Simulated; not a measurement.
Neutral argon, 18 electrons, occupied as [Ne] 3s2 3p5.5 4p0.5 (fractional occupations, a model configuration).

All-electron calculation, non-relativistic Kohn-Sham, PBE, spin-unpolarised, spherical densities, point nucleus. Program: a radial shooting solver on a logarithmic mesh with Libxc functionals.

Energy parts (eV):
total: -14343.883
kinetic: 14327.537
electron-nucleus: -34062.541
Hartree: 6221.471
exchange-correlation: -830.350

Orbitals (lengths in bohr, moments of r in powers of bohr; <r^-3> diverges for s and p1/2; r(90%) holds 90 % of the orbital's charge):
[
 {"orbital": "1s", "occ.": "2", "eigenvalue (eV)": "-3111.592", "<r^-3>": "-", "<1/r>": "17.55", "r(90%)": "0.154"},
 {"orbital": "2s", "occ.": "2", "eigenvalue (eV)": "-299.6226", "<r^-3>": "-", "<1/r>": "3.525", "r(90%)": "0.650"},
 {"orbital": "2p", "occ.": "6", "eigenvalue (eV)": "-234.6770", "<r^-3>": "124.8", "<1/r>": "3.444", "r(90%)": "0.625"},
 {"orbital": "3s", "occ.": "2", "eigenvalue (eV)": "-28.3110", "<r^-3>": "-", "<1/r>": "0.9944", "r(90%)": "2.11"},
 {"orbital": "3p", "occ.": "5.5", "eigenvalue (eV)": "-14.2681", "<r^-3>": "10.50", "<1/r>": "0.8517", "r(90%)": "2.52"},
 {"orbital": "4p", "occ.": "0.5", "eigenvalue (eV)": "-0.8382", "<r^-3>": "0.1860", "<1/r>": "0.1362", "r(90%)": "13.6"}
]

The highest occupied level is 4p at -0.838 eV. Virial ratio -V/T = 2.00114. The density falls to 0.001 e/bohr^3 at r = 3.63 bohr.

Time and hardware: the run behind this took 0.06 s of wall time on one thread (processor not recorded).
